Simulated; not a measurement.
input.yaml

```yaml
crystal:
  periodic: [false, false, false]
  atoms:
    - { symbol: Si, position_ang: [0.605994, 0.153712, -0.184995] }
    - { symbol: F, position_ang: [1.638431, -1.249947, 0.773616] }
    - { symbol: C, position_ang: [0.3155, -1.111195, -1.532777] }
    - { symbol: C, position_ang: [-0.659986, 1.51861, -0.552235] }
    - { symbol: H, position_ang: [1.860783, 0.923709, -0.140725] }
    - { symbol: H, position_ang: [0.687481, -0.859038, 1.352126] }
    - { symbol: C, position_ang: [-0.404173, -0.203226, 1.706532] }
    - { symbol: H, position_ang: [1.215677, -1.678814, -1.74281] }
    - { symbol: H, position_ang: [-0.03682, -0.638512, -2.446529] }
    - { symbol: H, position_ang: [-0.447801, -1.822111, -1.219317] }
    - { symbol: H, position_ang: [-0.655401, 2.319933, 0.183562] }
    - { symbol: H, position_ang: [-0.393335, 1.964, -1.511997] }
    - { symbol: H, position_ang: [-1.680159, 1.149115, -0.640015] }
    - { symbol: H, position_ang: [-1.383692, -0.399059, 1.286677] }
    - { symbol: H, position_ang: [-0.307213, -0.871644, 2.567626] }
    - { symbol: H, position_ang: [-0.355188, 0.804467, 2.101161] }
basis:
  gaussian: { orbitals: "6-31G*" }
hamiltonian:
  xc: { name: BHLYP }
md:
  timestep: 0.5
  n_steps: 200
  ensemble: nve
  temperature: 100.0
  initial_velocities: maxwell_boltzmann
  seed: 3740
```

Command:

```bash
$ dft run input.yaml --threads 2 --pin off --max-ram 3072MiB --backend cpu --events-out ev --progress --plain --runs-dir out
```

Hardware: 2 threads of Intel(R) Xeon(R) Platinum 8488C (Sapphire Rapids), on a shared host.

Problem. Roughly how long does this run take, and how much memory?

Solution. 8 min, with a peak of 0.25 GiB, for 201 ionic steps.
